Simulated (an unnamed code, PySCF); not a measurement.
# Yb(HCOO)2 in two programs

Yb(HCOO)2 (singlet in the valence; each metal's 4f electrons, 14 of them, lie in its core potential, out of spins and levels), relaxed with PySCF 2.14.0, RKS TPSS, Yb lcecp-0-SVP with ECP60, O def2-SVP, C def2-SVP, H def2-SVP; non-relativistic Hamiltonian with scalar-relativistic core potentials where named; density fitting; no spin-orbit coupling:

```xyz
9

Yb    0.0000    0.0000    0.0000
O     0.7950    0.7950    2.1220
O    -0.7950   -0.7950    2.1220
C     0.0000    0.0000    2.7222
H     0.0000    0.0000    3.8379
O     0.7950   -0.7950   -2.1220
O    -0.7950    0.7950   -2.1220
C     0.0000    0.0000   -2.7222
H     0.0000    0.0000   -3.8379
```

There the HOMO–LUMO gap is 4.97 eV. The 4f levels lie in the core potential and are missing.

The same geometry by the unnamed code (PBE, PAW with the 4f shell of lanthanides and the 5f shell of actinides in the valence, a periodic box with 9 Å of vacuum):

| spin-orbit coupling | gap (eV) | largest force component (eV/Å) |
| --- | --- | --- |
| without | 0.91 | 0.25 |

What does the run with spin-orbit coupling give?

gap (eV): 0.49, largest force component (eV/Å): 0.30. It took 88 s on 2 threads of Intel(R) Xeon(R) Processor @ 2.50GHz (Skylake/Cascade Lake), with other jobs on the host, peak memory 2.7 GiB.

The spin-orbit runs use fully relativistic datasets of their own, so changes of a few hundredths of an eV needn't come from the coupling.

No frequency check is given that shows the relaxed geometry to be a minimum. An lcecp potential fixes the number of 4f electrons, so in runs with it no electron can move into or out of that shell.

The two programs differ in functional, so their gaps don't test each other.
